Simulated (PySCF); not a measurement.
**Finite-field polarisability of Cd⁺ (cadmium, charge +1)**

[Kr] 4d10 5s1, 2S determinant. Calculation: PySCF 2.14, in aug-cc-pVDZ-PP with ECP28MDF (5s5p4d2f, 54 functions); scalar relativity through the core potential. Frozen: 4s2 4p6. Energy changes in a uniform field (μhartree):

```tsv
axis	F (au)	HF	MP2	CCSD	CCSD(T)
x	0.0024	-98.194	-69.880	-79.778	-78.557
x	0.0048	-392.614	-279.672	-319.077	-314.205
```

Q: Derive α along x at CCSD(T) from the two fields.

A: With ΔE = −αF²/2 − γF⁴/24, α = −(16 ΔE(F) − ΔE(2F))/(6F²) = 27.28 bohr³.

Q: And the mean polarisability at each level?

A: HF 34.10, MP2 24.26, CCSD 27.70, CCSD(T) 27.28 bohr³.

A double-zeta set is small for polarisabilities.
